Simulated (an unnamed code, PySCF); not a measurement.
Series B-XY, Y = hydroxy, computed as singlets and as triplets. All species are isolated molecules in the gas phase. One relaxed conformer stands for each flexible species; it need not be the lowest. Strings in code marks are SMILES.

Quantity: adiabatic spin-state energy, in kcal/mol. For a triplet the (2e,2o) space is a single restricted open-shell determinant. HF references are unrestricted for open shells and restricted for singlets. The restricted reference of `C=C[B-]O`, `[C-]#[N+][B-]O` and `O[B-][AlH2]` is unstable towards unrestricted orbitals. Levels without diffuse functions put anions too high.

Level 1: frozen-core SC-NEVPT2@CASSCF(2e,2o)/aug-cc-pVTZ // B3LYP-D3(BJ)/def2-TZVPD (unnamed code)
Level 2: PBE/6-31G* // B3LYP-D3(BJ)/def2-TZVPD (PySCF)
Level 3: SVWN5/6-31G* // B3LYP-D3(BJ)/def2-TZVPD (PySCF)
Level 4: HF/6-31G* // B3LYP-D3(BJ)/def2-TZVPD (PySCF)

| species | level 2 | level 3 | level 4 |
|---|---|---|---|
| `C=C[B-]O`: multiplicity 3 minus multiplicity 1 | 1.91 | 4.81 | -16.8 |
| `O[B-][AlH2]`: multiplicity 3 minus multiplicity 1 | 9.90 | 13.7 | -6.52 |
| `[C-]#[N+][B-]O`: multiplicity 3 minus multiplicity 1 | 14.6 | 16.2 | 4.86 |

### Question
What does level 1 give for each?

### Answer

- `C=C[B-]O`: multiplicity 3 minus multiplicity 1: 23.6
- `O[B-][AlH2]`: multiplicity 3 minus multiplicity 1: 10.8
- `[C-]#[N+][B-]O`: multiplicity 3 minus multiplicity 1: 40.6
